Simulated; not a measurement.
Question: The mean radii <r> (bohr) of the occupied orbitals of an atom or ion are listed with their occupations. Calculated with a radial shooting solver on a logarithmic mesh with Libxc functionals: Dirac Kohn-Sham, LDA (Slater exchange, Perdew-Wang correlation), spin-unpolarised, spherical densities, finite nucleus; Fermi nuclear charge, rms radius of each element as measured or else 0.836 A^(1/3) + 0.57 fm.

orbital  occ.      <r>
1s1/2       2  0.01555
2s1/2       2  0.06472
2p1/2       2  0.05293
2p3/2       4  0.06210
3s1/2       2   0.1683
3p1/2       2   0.1588
3p3/2       4   0.1755
3d3/2       4   0.1521
3d5/2       6   0.1572
4s1/2       2   0.3694
4p1/2       2   0.3695
4p3/2       4   0.4041
4d3/2       4   0.4059
4d5/2       6   0.4167
4f5/2       6   0.4200
4f7/2       7   0.4258
5s1/2       2   0.7995
5p1/2       2   0.8449
5p3/2       4   0.9296
5d3/2       4    1.112
5d5/2       6    1.148
6s1/2       2    1.978
6p1/2       2    2.397
6p3/2       3    2.776

Name the element and its charge. Open shells, if any, fill j = l - 1/2 first.

Answer: Z = 84, polonium, charge 0: Po in [Xe] 4f13 5d10 6s2 6p5. The 1s radius gives Z: for a bare nucleus <r> = (2 gamma + 1)/(2Z) with gamma = sqrt(1 - (Z/c)^2), 0.01536 bohr for Z = 84, and screening makes it slightly larger (0.01555 here). The occupations add up to 84, and the charge is Z minus that.

The calculation behind this needed 0.22 s on one thread (processor not recorded).
